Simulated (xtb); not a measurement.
Input for xtb:
```
$ xtb mol.xyz --gfn 0 --chrg 1 --etemp 10000 --json

# file mol.xyz
19

C      1.55017480     2.52376653     0.43186327
B      0.74441431     1.20639358     0.21146577
O     -0.63297883     1.19769932     0.08470926
B     -1.40764061     0.15281059    -0.10721144
C     -2.96598204     0.14797066    -0.23653381
O     -0.69256398    -1.12749516    -0.19046388
B      0.76911319    -1.19419293    -0.06915601
C      1.46627084    -2.58911906    -0.18322750
O      1.35348684    -0.03089726     0.11833668
H      1.62532102     3.08286401    -0.50051865
H      2.56270630     2.34106553     0.77664846
H      1.05399689     3.19003835     1.13286680
H     -3.43049075     0.35078071     0.72812695
H     -3.30896210     0.94805819    -0.88868509
H     -3.38149943    -0.78580665    -0.60502846
H     -1.19421256    -1.94211873    -0.32808476
H      0.78690927    -3.43516332    -0.12737374
H      2.22242057    -2.71480915     0.58851612
H      2.00804252    -2.67012884    -1.12522737
```

**Question.** Estimate the partial charges in atom order that GFN0-xTB run with xtb returns for this input.

**Answer.** C1 -0.30, B2 0.17, O3 -0.17, B4 0.14, C5 -0.33, O6 -0.19, B7 0.14, C8 -0.33, O9 -0.17, H10 0.21, H11 0.21, H12 0.21, H13 0.21, H14 0.21, H15 0.19, H16 0.21, H17 0.19, H18 0.21, H19 0.21

**Question.** Predict the total energy (a free energy at this electronic temperature) from GFN0-xTB.

**Answer.** -24.2323 Eh

**Question.** What HOMO-LUMO gap does GFN0-xTB give?

**Answer.** 5.15 eV
